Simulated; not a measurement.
Values are calculated unless marked as measured or tabulated.
Fm58+, configuration [Kr] 4d6. Code: a radial shooting solver on a logarithmic mesh with Libxc functionals. Model: Dirac Kohn-Sham, exchange-only PBE, spin-unpolarised, spherical densities, finite nucleus; open shells fill j = l - 1/2 first; Fermi nuclear charge, rms radius 5.89 fm (estimated from 0.836 A^(1/3) + 0.57 fm).

Unscreened Slater integrals over Kohn-Sham orbitals (cm^-1). Large and small components are both included. Empty in this configuration: 5s1/2.

F0(4d5/2,4d5/2): 704910
F2(4d5/2,4d5/2): 356630
F4(4d5/2,4d5/2): 243100
F0(4d5/2,4d3/2): 714750
F2(4d5/2,4d3/2): 360220
G2(4d5/2,4d3/2): 356110
G4(4d5/2,4d3/2): 242930
F0(4d5/2,4p3/2): 696680
F2(4d5/2,4p3/2): 352570
G1(4d5/2,4p3/2): 430610
G3(4d5/2,4p3/2): 277800
F0(4d5/2,4p1/2): 734210
G3(4d5/2,4p1/2): 291430
F0(4d5/2,5s1/2): 513020
G2(4d5/2,5s1/2): 62597
F0(4d3/2,4d3/2): 725230
F2(4d3/2,4d3/2): 364990
F0(4d3/2,4p3/2): 705990
F2(4d3/2,4p3/2): 354830
G1(4d3/2,4p3/2): 423660
G3(4d3/2,4p3/2): 274680
F0(4d3/2,4p1/2): 745850
G1(4d3/2,4p1/2): 474680
F0(4d3/2,5s1/2): 516580
G2(4d3/2,5s1/2): 59755
F0(4p3/2,4p3/2): 691290
F2(4p3/2,4p3/2): 355540
F0(4p3/2,4p1/2): 726570
G2(4p3/2,4p1/2): 342800
F0(4p3/2,5s1/2): 510740
G1(4p3/2,5s1/2): 57684
F0(4p1/2,4p1/2): 771610
F0(4p1/2,5s1/2): 524230
G1(4p1/2,5s1/2): 54064
F0(5s1/2,5s1/2): 436750

Timing: the calculation behind this took 0.11 s (wall time) on one thread (processor not recorded).
